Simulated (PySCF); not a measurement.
Isomers of C4H8F3NSi, one GFN2-xTB conformer each. Single-point energies are computed at PBE0/pcSseg-1 (PySCF, gas phase, no added dispersion term), electronic only.

```
                       SMILES  GFN2-xTB relative energy (kJ/mol)
   FC[Si@@H]1C[C@@H](C(F)F)N1                                0.0
CN[C@@H]1[SiH2][C@@]1(F)C(F)F                              155.2
NC[C@@H]1[SiH2][C@@]1(F)C(F)F                              153.1
```

Conformers: `[F:1][CH2:2][Si@@H:3]1[CH2:4][C@@H:5]([CH:6]([F:7])[F:8])[NH:9]1` with F1–C2–Si3–C4 -166°, C4–C5–C6–F7 49°, C2–Si3–C4–C5 -120°, Si3–C4–C5–C6 -103°, C4–C5–N9–Si3 -16°, C2–Si3–N9–C5 130°; `[CH3:1][NH:2][C@@H:3]1[SiH2:4][C@@:5]1([F:6])[CH:7]([F:8])[F:9]` with C1–N2–C3–Si4 154°, Si4–C5–C7–F8 -67°; `[NH2:1][CH2:2][C@@H:3]1[SiH2:4][C@@:5]1([F:6])[CH:7]([F:8])[F:9]` with H–N1–C2–C3 -64° and 178°, N1–C2–C3–Si4 -59°, Si4–C5–C7–F8 -58°.

**Question.** What does PBE0/pcSseg-1 give for the same structures?

**Answer.** 
```json
{"SMILES": "FC[Si@@H]1C[C@@H](C(F)F)N1", "PBE0/pcSseg-1 E (Eh)": "-800.29552", "PBE0/pcSseg-1 (kJ/mol)": "0.0", "GFN2-xTB (kJ/mol)": "0.0", "point group": "C1"}
{"SMILES": "NC[C@@H]1[SiH2][C@@]1(F)C(F)F", "PBE0/pcSseg-1 E (Eh)": "-800.23955", "PBE0/pcSseg-1 (kJ/mol)": "146.9", "GFN2-xTB (kJ/mol)": "153.1", "point group": "C1"}
{"SMILES": "CN[C@@H]1[SiH2][C@@]1(F)C(F)F", "PBE0/pcSseg-1 E (Eh)": "-800.22993", "PBE0/pcSseg-1 (kJ/mol)": "172.2", "GFN2-xTB (kJ/mol)": "155.2", "point group": "C1"}
```

Both levels put the same isomer lowest; measured from each level's own lowest isomer, the values differ by up to 17.0 kJ/mol (CN[C@@H]1[SiH2][C@@]1(F)C(F)F: 155.2 against 172.2). As drawn, the lowest has a four-membered ring, which the highest lacks; the highest has a three-membered ring, which the lowest lacks.

**Question.** Which frontier levels, dipoles and rotational constants go with these structures?

**Answer.** 
| SMILES | HOMO (eV, PBE0/pcSseg-1) | LUMO (eV) | dipole (D) | A, B, C (MHz) |
| --- | --- | --- | --- | --- |
| FC[Si@@H]1C[C@@H](C(F)F)N1 | -7.16 | 0.18 | 2.17 | 3905, 631.2, 610.8 |
| NC[C@@H]1[SiH2][C@@]1(F)C(F)F | -7.06 | -0.02 | 2.79 | 2227, 841.4, 830.1 |
| CN[C@@H]1[SiH2][C@@]1(F)C(F)F | -6.54 | -0.25 | 2.57 | 1859, 1011, 900.4 |

Timing: 3 timed runs behind this (PBE0/pcSseg-1 NMR shielding; inputs of 17 atoms) needed 65 to 85 s of wall time each, on one thread of Arm Neoverse N1 or Intel Xeon at 2.5 GHz. The hosts were shared with other jobs, which can slow a run.
